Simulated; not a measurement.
Results of a calculation; reference values are marked as such.
Kinetic energies: the exact non-interacting value of the Kohn-Sham orbitals and orbital-free approximations, in hartree. Species: Mg+ [Ne] 3s1; Rg [Rn] 5f14 6d10 7s1. Level of theory: non-relativistic Kohn-Sham, exchange-only PBE, spin-polarised, spherical densities, point nucleus (a radial shooting solver on a logarithmic mesh with Libxc functionals). Every spin shell is full or empty, so the densities are truly spherical. Functionals are evaluated on that one density, not self-consistently.

| functional | Mg+ | Rg |
|---|---|---|
| exact | 199.294 | 40074.2 |
| Thomas-Fermi | 183.47 | 38414 |
| von Weizsacker | 132.33 | 12700 |
| TF + vW | 315.80 | 51114 |
| TF + vW/9 | 198.17 | 39825 |
| TF + vW/5 | 209.93 | 40954 |
| APBEK | 199.69 | 40096 |
| revAPBEK | 200.53 | 40142 |
| Perdew 92 | 198.20 | 39828 |
| Thakkar | 199.20 | 39730 |
| Pearson | 195.29 | 39777 |
| LKT | 267.48 | 45716 |
| DePristo-Kress | 199.14 | 39995 |
| Ernzerhof | 199.76 | 39896 |

Of two timed runs behind this, the shorter needed 0.17 s of wall time and the longer 0.53 s, on one thread (processor not recorded).
